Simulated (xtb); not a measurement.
OW (SMILES [O]=[W]), triplet, at a GFN2-xTB geometry (such geometries of metal compounds can be far from the true shape), atoms displaced at random by about 0.06 Å a coordinate; xtb with GFN2-xTB.

Starting point, a job that works:

The xtb input:
```
$ xtb mol.xyz --gfn 2 --chrg 0 --uhf 2 --opt --json

# file mol.xyz
2

W     -0.13405892    -0.10778299    -0.15075344
O      0.07352651    -0.04582315     1.41027658
```

It converges to -6.31384 Eh.

Edit:
```diff
-$ xtb mol.xyz --gfn 2 --chrg 0 --uhf 2 --opt --json
+$ xtb mol.xyz --gfn 2 --chrg 0 --uhf 2 --opt --charge=0 --json
```

Predict the outcome of the edited job.

An option is misspelt. The program ignores the option; the run is otherwise unchanged.

Edit:
```diff
-$ xtb mol.xyz --gfn 2 --chrg 0 --uhf 2 --opt --json
+$ xtb mol.xyz --gfn 3 --chrg 0 --uhf 2 --opt --json
```

What happens when this is run?

--gfn 3 names no method. The program accepts it and gives the same energy as the correct input, -6.31384 Eh, so here the slip does no harm.

Edit:
```diff
-$ xtb mol.xyz --gfn 2 --chrg 0 --uhf 2 --opt --json
+$ xtb mol.xyz --gfn 2 --chrg 0 --uhf 2 --opt --cycles 2 --json
```

What does the program do after this edit?

--cycles 2 stops the optimiser early. The run doesn't converge: `*** FAILED TO CONVERGE GEOMETRY OPTIMIZATION IN 2 ITERATIONS ***`.
